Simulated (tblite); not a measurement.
Species: C3H5BrF2Si.
Numbering: `[CH2:1]=[C:2]([CH3:3])[Si:4]([F:5])([F:6])[Br:7]` (hydrogens: H8, H9 on C1; H10, H11, H12 on C3)

Computed with GFN2-xTB (tblite), gas phase: L-BFGS steps from a force-field or distance-geometry start until the largest atomic force falls under 0.01 eV/Å.

Step 0: E = -662.9861 eV
```
atom  x, y, z in Å  |  force x, y, z in eV/Å
C1     -0.3868    1.3335   -0.6598    0.259   0.845  -0.261
C2     -0.2153    0.1579   -0.0794   -0.386   0.090   0.213
C3     -1.3827   -0.7303    0.1263   -1.313  -0.651  -0.825
Si4     1.4665   -0.3430    0.4704    1.880  -1.206   0.876
F5      1.8001   -1.9669    0.1506   -0.395   2.053   0.618
F6      1.7496   -0.0922    2.1104   -0.277  -0.486  -2.022
Br7     2.9966    0.8417   -0.6916   -0.519  -0.621   0.658
H8     -1.3595    1.6872   -0.9977    0.392  -0.108   0.139
H9      0.4751    1.9835   -0.8015   -0.520   0.038  -0.181
H10    -1.6528   -1.1581   -0.8813    0.234   0.128   0.884
H11    -1.2041   -1.5732    0.8069   -0.117   0.456  -0.160
H12    -2.2854   -0.1407    0.4208    0.764  -0.537   0.062
```

Problem. Estimate the geometry and energy of step 1. (The exact step hangs on the optimiser's Hessian estimate; all steps are aligned on step 0, rigid shifts and turns removed.)

Solution. E = -663.2148 eV, largest force 1.341 eV/Å
```
atom  x, y, z in Å  |  force x, y, z in eV/Å
C1     -0.3831    1.3455   -0.6635    0.075  -0.263   0.223
C2     -0.2208    0.1592   -0.0764    0.086   0.299   0.086
C3     -1.4014   -0.7396    0.1145   -0.260  -0.183  -0.243
Si4     1.4934   -0.3602    0.4829    0.530  -0.297   0.102
F5      1.7945   -1.9376    0.1594   -0.166   1.219   0.495
F6      1.7457   -0.0992    2.0816   -0.086  -0.415  -1.272
Br7     2.9891    0.8328   -0.6822   -0.368  -0.540   0.573
H8     -1.3539    1.6857   -0.9957    0.186   0.019   0.037
H9      0.4677    1.9841   -0.8041   -0.130   0.308  -0.212
H10    -1.6495   -1.1563   -0.8686    0.000  -0.158   0.196
H11    -1.2058   -1.5667    0.8046   -0.148   0.315  -0.119
H12    -2.2745   -0.1483    0.4216    0.280  -0.305   0.135
```

The energy changes by -0.2287 eV. The first-order estimate −F·Δx gives -0.3189 eV and the mean of the old and new forces, exact on a quadratic surface, -0.2261 eV. The step makes an angle of 0° with the force vector and moves no atom by more than 0.034 Å.

What follows is the cost of the whole relaxation. Hardware: Arm Neoverse N1, one thread, shared host. Cost: 1.1 s of wall time.
